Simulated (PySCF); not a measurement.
# Bonding in `C=C(F)C[SiH2]CCC#N`

C₆H₁₀FNSi.
Numbering: `[CH2:1]=[C:2]([F:3])[CH2:4][SiH2:5][CH2:6][CH2:7][C:8]#[N:9]` (hydrogens: H10, H11 on C1; H12, H13 on C4; H14, H15 on Si5; H16, H17 on C6; H18, H19 on C7)

Geometry (GFN2-xTB, Å), atoms numbered from 1 in this order:
```
atom  x, y, z in Å
C1     3.7211    0.3083    0.3294
C2     2.7293   -0.1667   -0.4001
F3     2.8813   -1.3721   -1.0100
C4     1.3927    0.4231   -0.6372
Si5    0.0421   -0.6265    0.2203
C6    -1.6000    0.3271    0.0694
C7    -2.7275   -0.3694    0.8362
C8    -3.9571    0.3701    0.7107
N9    -4.9144    0.9835    0.5899
H10    4.6436   -0.2316    0.4419
H11    3.6312    1.2553    0.8257
H12    1.3864    1.4495   -0.2771
H13    1.2000    0.4402   -1.7111
H14   -0.0787   -1.9352   -0.4279
H15    0.3876   -0.7878    1.6390
H16   -1.8939    0.4248   -0.9774
H17   -1.4889    1.3426    0.4543
H18   -2.4764   -0.4470    1.8971
H19   -2.8880   -1.3790    0.4497
```

Bond orders from the PBE0/pcSseg-1 density (PySCF). Geometry: GFN2-xTB, one conformer, isolated molecule.

(1) Where do the orders between heavy atoms depart from those drawn in the SMILES?

(2) Set the Mayer orders of the bonds between heavy atoms beside their lengths.

Answers

(1) The largest departure is 0.130, at C4–Si5 (drawn single, 0.870). Drawn single, order below 0.88: C4–Si5 (0.870).

(2) 
```tsv
bond	drawn as	length (Å)	Mayer order
C1–C2	double	1.320	1.928
C2–F3	single	1.359	0.923
C2–C4	single	1.480	1.039
C4–Si5	single	1.913	0.870
Si5–C6	single	1.905	0.884
C6–C7	single	1.531	1.025
C7–C8	single	1.440	1.029
C8–N9	triple	1.143	3.071
```

Bonds between the same two heavy elements. C–C: lowest C6–C7 (1.025, 1.531 Å), highest C1–C2 (1.928, 1.320 Å). C–Si: all 2 within 0.02 of one another (0.870 to 0.884).

And the bonds to hydrogen?

C–H: 0.92 to 0.95 (8 bonds); H–Si: 0.95 (2 bonds).

Sum the orders of all bonds at each heavy atom with more than one neighbour and set the sums beside the valence in the SMILES.

C1 3.811 (drawn 4), C2 3.890 (drawn 4), C4 3.773 (drawn 4), Si5 3.664 (drawn 4), C6 3.792 (drawn 4), C7 3.897 (drawn 4), C8 4.100 (drawn 4). Orders between atoms that aren't bonded are not in these sums.

The Mayer order sums products of elements of PS (density times overlap matrix) between the two atoms' basis functions, so it depends on the basis set.

The PBE0/pcSseg-1 NMR shielding run behind this (19 atoms in its input) took 33 s (wall time) on one thread of Arm Neoverse V2, with a peak memory of 0.93 GiB. The host was shared with other jobs, which can slow a run.
